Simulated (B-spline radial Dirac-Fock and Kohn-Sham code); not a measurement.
# Ionisation of each subshell: Fm⁹¹⁺

System: fermium as Fm⁹¹⁺, 1s2 2s2 2p5; nuclear rms radius 5.8852 fm (A = 257).

These are calculated numbers from a radial atomic solver; the model is Dirac-Fock ΔSCF + Breit + QED. The model has no electron correlation. Energies are counted from the vacuum level.

All terms are in eV, carry their sign (relaxation lowers the binding energy) and add up to the binding energy; ⟨r⟩ is the mean radius of the orbital in the initial state.

| subshell | −ε (Koopmans) | relaxation | Breit | self-energy | vacuum polarisation | binding energy | ⟨r⟩ (bohr) |
| --- | --- | --- | --- | --- | --- | --- | --- |
| K (1s) | 153835.1 | -27.29 | -590.92 | -487.80 | 138.61 | 152867.7 | 0.012 |
| L1 (2s) | 37702.0 | -3.05 | -73.50 | -88.63 | 24.57 | 37561.3 | 0.049 |
| L2,3 (2p) | 32940.5 | -3.44 | -77.81 | -11.32 | 1.22 | 32849.2 | 0.050 |

For the deepest level, K (1s), the Breit terms make up -0.387 % of the binding energy, QED -0.228 % and orbital relaxation -0.018 %.

Going to the tabulated ground configuration of the next ion removes an electron from L2,3 (2p), computed at 32849.2 eV. NIST lists 30800 ± 300 eV as the ionisation energy of this species (theoretical), -2049.18 eV from the computed value. Where a p, d or f shell is open in either ion the computed value averages over both j values and all terms, while the table refers to the lowest levels; that difference holds spin-orbit splitting (largest in heavy or highly charged ions), term energies where several electrons share open shells, and correlation, and it can reach 10 % or more.
